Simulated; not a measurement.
Consider the cleavage of the Si–Si bond: `B[SiH]([SiH3])Cl` + `C[O][Hf]([NH2])([OH])[OH]` → `C[O][Hf]([NH2])([OH])[O][SiH3]` + `B[SiH2]Cl`.

Calculated with an electronic-structure code (gas phase, PBE0-D4/def2-TZVP geometries, no zero-point term in ΔE). CCSD(T)/CBS is the MP2 limit (def2-TZVPP, def2-QZVPP) plus CCSD(T) − MP2 in def2-TZVPP, frozen cores. Functionals use def2-TZVPP. B3LYP here is the variant with VWN-RPA as its local correlation; programs differ in this. HSE06 is defined as in plane-wave codes. Elements past krypton have def2 core potentials. For Hf outer-core shells are correlated without core-valence functions, which leaves a few kJ/mol of doubt a bond. One conformer a species, not always the lowest.

`B[SiH]([SiH3])Cl`:

Z-matrix (Å, degrees):
```
Si
Si 1 2.353
Cl 1 2.073 2 107.5
B 1 1.990 2 107.4 3 123.1
H 1 1.489 2 108.3 3 -115.5
H 2 1.488 1 109.7 3 174.7
H 2 1.486 1 110.0 3 -65.4
H 2 1.486 1 109.3 3 54.6
H 4 1.193 1 123.0 2 -104.1
H 4 1.197 1 118.3 2 71.4
```

`C[O][Hf]([NH2])([OH])[OH]`:

```xyz
13

C    -0.158   -1.873   -1.524
O     0.036   -0.643   -0.917
Hf    0.165    0.823    0.327
N    -0.519    0.255    2.169
O     2.030    1.295    0.544
O    -0.984    2.258   -0.287
H    -0.837   -1.779   -2.379
H     0.792   -2.280   -1.890
H    -0.591   -2.596   -0.823
H     0.047   -0.126    2.914
H    -1.470    0.340    2.496
H     2.919    1.529    0.299
H    -1.430    2.798   -0.930
```

`C[O][Hf]([NH2])([OH])[O][SiH3]`:

Cartesian coordinates in Å:
```
C 2.789 0.106 -1.068
O 1.649 -0.137 -0.318
Hf 0.040 -0.544 0.641
N 0.113 0.434 2.432
O -0.231 -2.411 1.041
O -1.465 0.128 -0.430
Si -2.751 0.799 -1.158
H 3.520 0.677 -0.485
H 3.259 -0.834 -1.378
H 2.545 0.680 -1.969
H -0.249 0.074 3.303
H 0.515 1.344 2.601
H -0.237 -3.360 0.974
H -2.642 2.284 -1.155
H -4.010 0.420 -0.459
H -2.845 0.340 -2.572
```

`B[SiH2]Cl`:

```xyz
7

B     0.149    0.886    0.846
Si   -0.134   -0.487   -0.583
Cl    0.592   -2.357   -0.093
H    -0.231    2.002    0.638
H     0.671    0.652    1.893
H    -1.588   -0.632   -0.862
H     0.541   -0.064   -1.840
```

| level | ΔE (kJ/mol) | difference from CCSD(T)/CBS |
| --- | --- | --- |
| LDA (SPW92) | -81.0 | 30.5 |
| PBE-D4 | -81.1 | 30.4 |
| revPBE-D4 | -81.7 | 29.8 |
| BLYP-D4 | -100.9 | 10.6 |
| r2SCAN-D4 | -101.7 | 9.8 |
| B97M-V | -106.8 | 4.7 |
| PBE0-D4 | -91.7 | 19.8 |
| B3LYP-D4 | -108.4 | 3.1 |
| r2SCANh-D4 | -103.6 | 7.9 |
| r2SCAN0-D4 | -106.4 | 5.1 |
| BHLYP-D4 | -121.6 | -10.1 |
| ωB97X-V | -109.3 | 2.2 |
| B2PLYP | -117.5 | -6.0 |
| PBE-QIDH | -108.7 | 2.8 |
| PBE | -83.4 | 28.1 |
| BLYP | -105.6 | 5.9 |
| PBE0 | -93.7 | 17.8 |
| B3LYP | -112.4 | -0.9 |
| r2SCANh | -103.9 | 7.6 |
| r2SCAN0 | -106.7 | 4.8 |
| HSE06 | -93.4 | 18.1 |
| BHLYP | -125.4 | -13.9 |
| CAM-B3LYP | -118.9 | -7.4 |
| LC-ωPBE | -103.1 | 8.4 |
| RPA@PBE/def2-TZVPP | -119.4 | -7.9 |
| HF/def2-SVP | -133.5 | -22.0 |
| MP2/def2-SVP | -116.4 | -4.9 |
| CCSD/def2-SVP | -114.5 | -3.0 |
| CCSD(T)/def2-SVP | -111.7 | -0.2 |
| HF/def2-TZVPP | -144.5 | -33.0 |
| MP2/def2-TZVPP | -120.9 | -9.4 |
| SCS-MP2/def2-TZVPP | -127.6 | -16.1 |
| CCSD/def2-TZVPP | -119.7 | -8.2 |
| CCSD(T)/def2-TZVPP | -115.6 | -4.1 |
| HF/def2-QZVPP | -146.8 | -35.3 |
| MP2/def2-QZVPP | -119.4 | -7.9 |
| SCS-MP2/def2-QZVPP | -126.0 | -14.5 |
| HF/CBS(def2) | -147.2 | -35.7 |
| MP2/CBS(def2) | -116.9 | -5.4 |
| CCSD/CBS(def2) | -115.7 | -4.2 |
| CCSD(T)/CBS | -111.5 | 0 |

Largest T1 diagnostic among the species: 0.015.

Leaving LDA and LC-ωPBE aside and taking each functional with its dispersion term where it has one, the values spread over 40.5 kJ/mol, from BHLYP-D4 to PBE-D4. From r2SCAN to r2SCAN0 (25 % exact exchange), in def2-TZVPP and without D4, ΔE moves by −4.8 kJ/mol.

CCSD(T)/CBS has its own doubt, a few kJ/mol and more with outer-core shells, so smaller differences from it don't rank the levels.

Wall-clock times of runs on species here (7 to 16 atoms): CCSD(T)/def2-SVP single point (4 runs), 0.75 to 3.7 s each on 2 threads, plus one NVIDIA H100 GPU for 2 of the runs; BLYP-D4/def2-TZVPP single point (4 runs), 1.4 to 3.3 s each on 2 threads, plus one NVIDIA H100 GPU for 2 of the runs; B3LYP-D4/def2-TZVPP single point (4 runs), 2.2 to 7.5 s each on 2 threads, plus one NVIDIA H100 GPU for 2 of the runs; r2SCAN-D4/def2-TZVPP single point (4 runs), 2.9 to 7.5 s each on 2 threads, plus one NVIDIA H100 GPU for 2 of the runs; MP2/def2-QZVPP single point (4 runs), 3.8 to 29 s each on 2 threads, plus one NVIDIA H100 GPU for 2 of the runs; PBE0-D4/def2-TZVP vibrational analysis (4 runs), 45 s to 3.1 min each on 2 threads, plus one NVIDIA H100 GPU for 2 of the runs. They ran on AMD EPYC 7R13 or Arm Neoverse V2 (where recorded). Some hosts and some GPUs were shared, so the times are rough. The program was a development build.
